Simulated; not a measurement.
Series SiH2MeX: PBE0-D4/def2-TZVP single points on relaxed structures, gas phase. Core potentials for I, no spin–orbit coupling. Binding counts from free atoms in the multiplicity of their measured ground term, without zero-point energy. A dash marks a value that wasn't run or was left out as unsound. The structures are stationary points that may keep the symmetry of their start. Remarks come from the PBE and PBE0 runs and from stability tests at other levels; not every state was tested. HOMO above LUMO (over both spins in singlets and doublets, within one spin in higher multiplets; at PBE or PBE0), or a gap under 0.15 eV within one spin, warns that the state may not be the lowest or that an electron is smeared out.

```
                 species  atoms    state             geometry  HOMO (eV)  LUMO (eV)  gap (eV)  vertical IE (eV)  vertical triplet (eV)  binding per atom (eV)  point group (within 0.1 Å)                                                                                                                                                                     remarks
      SiH2MeBr (CH5BrSi)      8  singlet  r2SCAN-D4/def2-TZVP      -8.26       0.12      8.38             10.49                      –                   3.41                           –  gap within one spin near zero at PBE or PBE0 (+1 doublet), HOMO above LUMO (+1 doublet), gap within one spin near zero at PBE or PBE0 (triplet), HOMO above LUMO (triplet)
        SiH2MeI (CH5ISi)      8  singlet  r2SCAN-D4/def2-TZVP      -7.54      -0.43      7.11              9.71                   5.40                   3.33                          Cs                                                           gap within one spin near zero at PBE or PBE0 (+1 doublet), gap within one spin near zero at PBE or PBE0 (triplet)
  SiH2Me(NCO) (C2H5NOSi)     10  singlet      PBE-D4/def2-SVP      -8.47       0.33      8.80             10.50                   6.44                   4.22                          Cs                                                                                                                   gap within one spin near zero at PBE or PBE0 (+1 doublet)
   SiH2Me(SiH3) (CH8Si2)     11  singlet   r2SCAN-D4/def2-SVP      -8.02       0.13      8.15             10.04                   6.02                   3.28                           –                                                                                                                                                                           –
  SiH2Me(vinyl) (C3H8Si)     12  singlet   r2SCAN-D4/def2-SVP      -7.80      -0.43      7.37              9.85                   4.05                   3.89                           –                                                                                                                                                                           –
   SiH2Me(OMe) (C2H8OSi)     12  singlet   r2SCAN-D4/def2-SVP      -7.94       0.71      8.64             10.10                      –                   3.77                          Cs                                                                                                                   gap within one spin near zero at PBE or PBE0 (+1 doublet)
  SiH2Me(NHMe) (C2H9NSi)     13  singlet     PBE0-D4/def2-SVP      -6.60       0.86      7.46              8.71                   5.60                   3.68                           –                                                                                                                                                                           –
      SiH2MeEt (C3H10Si)     14  singlet      PBE-D4/def2-SVP      -8.20       0.89      9.09             10.22                      –                   3.79                           –                                                                                                                   gap within one spin near zero at PBE or PBE0 (+1 doublet)
   SiH2Me(nBu) (C5H14Si)     20  singlet      PBE-D4/def2-SVP      -8.12       0.94      9.06              9.93                      –                   3.94                           –                                                                                                                                                                           –
SiH2Me(NHtBu) (C5H15NSi)     22  singlet   r2SCAN-D4/def2-SVP      -6.57       0.75      7.32              8.41                   5.67                   3.94                           –                                                                                                                                                                           –
```

Question: Estimate the rows for SiH2MeF (CH5FSi) (singlet, PBE-D4/def2-TZVP geometry); SiH2MeCl (CH5ClSi) (singlet, r2SCAN-D4/def2-TZVP geometry); SiH2Me(NMeEt) (C4H13NSi) (singlet, r2SCAN-D4/def2-SVP geometry); SiH2Me(NEt2) (C5H15NSi) (singlet, PBE-D4/def2-SVP geometry).

Answer: 
```json
{"species": "SiH2MeF (CH5FSi)", "atoms": "8", "state": "singlet", "geometry": "PBE-D4/def2-TZVP", "HOMO (eV)": "-9.24", "LUMO (eV)": "0.45", "gap (eV)": "9.69", "vertical IE (eV)": "11.58", "vertical triplet (eV)": "–", "binding per atom (eV)": "3.69", "point group (within 0.1 Å)": "–", "remarks": "gap within one spin near zero at PBE or PBE0 (+1 doublet), HOMO above LUMO (+1 doublet), gap within one spin near zero at PBE or PBE0 (triplet), HOMO above LUMO (triplet)"}
{"species": "SiH2MeCl (CH5ClSi)", "atoms": "8", "state": "singlet", "geometry": "r2SCAN-D4/def2-TZVP", "HOMO (eV)": "-8.75", "LUMO (eV)": "0.46", "gap (eV)": "9.21", "vertical IE (eV)": "10.96", "vertical triplet (eV)": "–", "binding per atom (eV)": "3.48", "point group (within 0.1 Å)": "Cs", "remarks": "gap within one spin near zero at PBE or PBE0 (+1 doublet), HOMO above LUMO (+1 doublet), gap within one spin near zero at PBE or PBE0 (triplet), HOMO above LUMO (triplet)"}
{"species": "SiH2Me(NMeEt) (C4H13NSi)", "atoms": "19", "state": "singlet", "geometry": "r2SCAN-D4/def2-SVP", "HOMO (eV)": "-6.20", "LUMO (eV)": "0.99", "gap (eV)": "7.20", "vertical IE (eV)": "8.03", "vertical triplet (eV)": "5.70", "binding per atom (eV)": "3.86", "point group (within 0.1 Å)": "–", "remarks": "–"}
{"species": "SiH2Me(NEt2) (C5H15NSi)", "atoms": "22", "state": "singlet", "geometry": "PBE-D4/def2-SVP", "HOMO (eV)": "-6.13", "LUMO (eV)": "0.83", "gap (eV)": "6.96", "vertical IE (eV)": "7.84", "vertical triplet (eV)": "5.51", "binding per atom (eV)": "3.92", "point group (within 0.1 Å)": "–", "remarks": "–"}
```

The gap (eV) runs from 6.96 (SiH2Me(NEt2)) to 9.69 (SiH2MeF). The vertical IE (eV) runs from 7.84 (SiH2Me(NEt2)) to 11.58 (SiH2MeF). The vertical triplet (eV) runs from 4.05 (SiH2Me(vinyl)) to 6.44 (SiH2Me(NCO)).

Wall time of the runs, where recorded: PBE-D4/def2-TZVP relaxation (8 atoms), 3.6 s on 4 threads; PBE0-D4/def2-TZVP single point (42 runs, 8 to 22 atoms), 1.1 to 67 s each on 2 to 4 threads, plus one NVIDIA H100 GPU for 3 of the runs; r2SCAN-D4/def2-TZVP relaxation (3 runs, 8 atoms), 6.5 to 9 s each on 4 threads; r2SCAN-D4/def2-SVP relaxation (5 runs, 11 to 22 atoms), 8 to 72 s each on 2 to 4 threads, plus one NVIDIA H100 GPU for one of the runs; PBE0-D4/def2-SVP relaxation (13 atoms), 12 s on 4 threads; PBE-D4/def2-SVP relaxation (4 runs, 10 to 22 atoms), 3.1 to 83 s each on 4 threads. They ran on 2 to 4 threads of various AMD EPYC, Arm Neoverse and Intel Xeon processors, plus one NVIDIA H100 GPU for 4 of the runs. Launch command of the longest: `dft run in.yaml --threads 4 --pin off --events-out ev --progress --plain --max-ram 4787MiB`. Each time covers all that its run computed. The hosts and some GPUs were shared, so the times are rough. The program was a development build.
